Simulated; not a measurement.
Program: an electronic-structure code. Geometries: PBE0-D4/def2-TZVP. ΔE: electronic, gas phase. CBS: MP2 limit from def2 TZ/QZ plus the TZ coupled-cluster correction, frozen cores. This one scheme is used for every species. Functionals use def2-TZVPP. B3LYP here is the variant with VWN-RPA as its local correlation; programs differ in this. One conformer a species, not always the lowest.

Consider the ligand exchange at the Si–C bond: `BC[SiH3]` + `NC([SiH3])S` → `NC([SiH3])S[SiH3]` + `BC`.

**Question.** Is it downhill or uphill in electronic energy at CCSD(T)/CBS, and by how much? (An estimate is asked.)

**Answer.** Computed: Downhill: ΔE = -10.7 kcal/mol.

**Question.** What do these levels give: PBE0-D4, B3LYP-D4, ωB97M-V, PBE0, B3LYP, SCS-MP2/def2-TZVPP? (Estimate.)

**Answer.** The program gave: PBE0-D4 -11.5, B3LYP-D4 -12.0, ωB97M-V -10.3, PBE0 -10.9, B3LYP -10.9, SCS-MP2/def2-TZVPP -10.4 kcal/mol.

Largest T1 diagnostic among the species: 0.012.

The D4 term adds −1.1 kcal/mol with B3LYP and −0.7 kcal/mol with PBE0; it sums over pairs of atoms, weighted by their polarisabilities, and B3LYP, whose exchange is more repulsive, gets the larger term.

Wall times of runs on species here: PBE0-D4/def2-TZVP vibrational analysis (2 runs), 38 to 96 s each. They ran on 2 threads of Arm Neoverse V1 (where recorded). Some shared hosts; development build.
